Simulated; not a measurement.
Reactions of `C#CCOC(=O)OC`.

Program: an electronic-structure code. Geometries: PBE0-D4/def2-TZVP. ΔE: electronic, gas phase. CBS: MP2 limit from def2 TZ/QZ plus the TZ coupled-cluster correction, frozen cores. This one scheme is used for every species, atoms too. DFT in def2-TZVPP. B3LYP here is the variant with VWN-RPA as its local correlation; programs differ in this. Open shells (•) are unrestricted, without spin–orbit coupling. Spin–orbit coupling would lower the free atoms: a little for C, O. Bonds to Se are less sure, by a few kJ/mol each and by 10 to 20 or more in all where they break to atoms, as the def2 sets lack core-valence functions. Scalar relativity is left out up to krypton. One conformer a species, not always the lowest.

| reaction | CCSD/CBS(def2) (kJ/mol) | HF/CBS(def2) (kJ/mol) | B3LYP-D4 (kJ/mol) | ωB97M-V (kJ/mol) | CCSD(T)/CBS(def2) (kJ/mol) |
| --- | --- | --- | --- | --- | --- |
| `C#CCOC(=O)OC` → 5 C• + 6 H• + 3 O• | 6018 | 4288 | 6150 | 6178 | 6146 |
| `C#CCOC(=O)OC` + H₂ → `C#CCOC=O` + CH₃OH | -11 | -11 | -4 | -1 | -7 |
| `C#CCOC(=O)OC` + `C=C` → `C#CCOC(=O)C=C` + CH₃OH | 14 | 29 | 15 | 19 | 12 |
| `C#CCOC(=O)OC` + `O=CO` → `C#CC(=O)O` + `COC(=O)OC` | -2 | -2 | -5 | -2 | -3 |
| `C#CCOC(=O)OC` + H₂Se → `C#C[SeH]` + `COC(=O)OC` | 14 | 15 | 13 | 15 | 13 |
| `C#CCOC(=O)OC` + H₂O → `C#CCO` + `COC(=O)O` | 6 | -6 | 3 | 1 | 8 |
| `C#CCOC(=O)OC` + H₂ → `COC(=O)OC` + `C#C` | -54 | -69 | -45 | -48 | -49 |
| `C#CCOC(=O)OC` + CH₃OH → `COC(=O)OC` + `C#CCO` | -10 | -13 | -10 | -11 | -9 |
| `C#CCOC(=O)OC` → `CO[C]=O`• + `C#CC[O]`• | 443 | 311 | 416 | 445 | 453 |
| `C#CCOC(=O)OC` + `C#CO` → `C#COC(=O)OC` + `C#CCO` | 30 | 31 | 30 | 32 | 31 |

Largest T1 diagnostic: 0.020, for `CO[C]=O`•.

Wall-clock times of runs on species here (2 to 14 atoms): PBE0-D4/def2-TZVPP single point (19 runs), 0.05 to 7.5 s each on 2 to 4 threads, plus one NVIDIA H100 GPU for 2 of the runs; PBE0-D4/def2-TZVP vibrational analysis (16 runs), 0.15 s to 2.5 min each on 2 to 4 threads. They ran on various AMD EPYC, Arm Neoverse and Intel Xeon processors (where recorded). Some hosts and some GPUs were shared, so the times are rough. The program was a development build.
